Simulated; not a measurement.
Reactions of AlH5SSi2 (`[SiH3][SiH]1[AlH][S]1`).

Isolated molecules relaxed with PBE0-D4/def2-TZVP; ΔE leaves out vibrations. CBS: MP2 limit from def2 TZ/QZ plus the TZ coupled-cluster correction, frozen cores. This one scheme is used for every species. Functionals use def2-TZVPP. def2 core potentials past Kr. For Br, Mg, Se, Sn outer-core shells are correlated without core-valence functions, which leaves a few kJ/mol of doubt a bond. Scalar relativity is left out up to krypton. One conformer a species, not always the lowest.

| reaction | CCSD(T)/CBS(def2) (kJ/mol) |
| --- | --- |
| `[SiH3][SiH]1[AlH][S]1` + `[Cl][SnH]([Cl])[Cl]` → `[SiH3][Sn]([Cl])([Cl])[Cl]` + `[AlH]1[SiH2][S]1` | ? |
| `[SiH3][SiH]1[AlH][S]1` + HBr → `[SiH3]Br` + `[AlH]1[SiH2][S]1` | -79 |
| `[SiH3][SiH]1[AlH][S]1` + `BN[SiH2]C` → `BN([SiH3])[SiH2]C` + `[AlH]1[SiH2][S]1` | -30 |
| `[SiH3][SiH]1[AlH][S]1` + `[OH][Mg][O][SiH3]` → `[SiH3][O][Mg][O][SiH3]` + `[AlH]1[SiH2][S]1` | -111 |
| `[SiH3][SiH]1[AlH][S]1` + `N[SiH2][SeH]` → `N[SiH2][Se][SiH3]` + `[AlH]1[SiH2][S]1` | -55 |
| `[SiH3][SiH]1[AlH][S]1` + `C=C[Si](N)(O)F` → `C=C[Si](N)(F)O[SiH3]` + `[AlH]1[SiH2][S]1` | ? |

Fill in the missing values. (An estimate is asked.)

The program gave: `[SiH3][SiH]1[AlH][S]1` + `[Cl][SnH]([Cl])[Cl]` → `[SiH3][Sn]([Cl])([Cl])[Cl]` + `[AlH]1[SiH2][S]1`: -33.6 kJ/mol; `[SiH3][SiH]1[AlH][S]1` + `C=C[Si](N)(O)F` → `C=C[Si](N)(F)O[SiH3]` + `[AlH]1[SiH2][S]1`: -90.4 kJ/mol.

Largest T1 diagnostic: 0.015, for `[SiH3][SiH]1[AlH][S]1`.

Wall-clock times of runs on species here (2 to 15 atoms): PBE0-D4/def2-TZVPP single point (14 runs), 0.5 to 6 s each on 2 to 4 threads, plus one NVIDIA H100 GPU for 2 of the runs; PBE0-D4/def2-TZVP vibrational analysis (12 runs), 3.5 s to 3.8 min each on 2 to 4 threads, plus one NVIDIA H100 GPU for one of the runs. They ran on various AMD EPYC, Arm Neoverse and Intel Xeon processors (where recorded). Some hosts and some GPUs were shared, and the program was a development build.
